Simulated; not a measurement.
Kinetic energies: the exact non-interacting value of the Kohn-Sham orbitals and orbital-free approximations, as 100 (|E| - |E exact|)/|E exact|, negative where the magnitude is too small. Species: Po+ [Hg] 6p3; Ra2+ [Rn]; Rn [Rn]; Nb34+ [He] 2s2 2p3; Lu48+ [Ar] 3d5. All-electron calculation, non-relativistic Kohn-Sham, LDA (Slater exchange, Perdew-Wang correlation), spin-polarised, spherical densities, point nucleus. Program: a radial shooting solver on a logarithmic mesh with Libxc functionals. Every spin shell is full or empty, so the densities are truly spherical. Functionals are evaluated on that one density, not self-consistently.

| functional | Po+ | Ra2+ | Rn | Nb34+ | Lu48+ |
|---|---|---|---|---|---|
| exact (hartree) | 20664.5 | 23081.4 | 21854.7 | 2553.52 | 11918.3 |
| Thomas-Fermi | -4.53 | -4.46 | -4.50 | -7.97 | -5.66 |
| von Weizsacker | -65.20 | -65.74 | -65.48 | -32.17 | -56.26 |
| TF + vW/5 | +2.43 | +2.39 | +2.41 | +5.60 | +3.09 |
| LC94 | +0.03 | +0.04 | +0.03 | -0.02 | -0.08 |
| APBEK | +0.05 | +0.06 | +0.06 | +0.03 | -0.03 |
| revAPBEK | +0.19 | +0.19 | +0.19 | +0.51 | +0.17 |
| Perdew 92 | -0.66 | -0.65 | -0.65 | -0.42 | -0.79 |
| Thakkar | -0.79 | -0.79 | -0.79 | -0.19 | -0.68 |
| Pearson | -0.82 | -0.80 | -0.80 | -2.53 | -1.18 |
| LKT | +15.61 | +15.35 | +15.48 | +36.35 | +20.46 |
| PG1 | +12.16 | +11.95 | +12.06 | +30.43 | +16.21 |
| DePristo-Kress | -0.19 | -0.19 | -0.19 | -0.46 | -0.20 |
| Ernzerhof | -0.46 | -0.46 | -0.46 | +0.81 | -0.40 |

Time and hardware: 5 timed runs behind this took 0.13 to 0.43 s of wall time each (median 0.41 s), on one thread of Arm Neoverse N1. The hosts were shared with other jobs, which can slow a run.
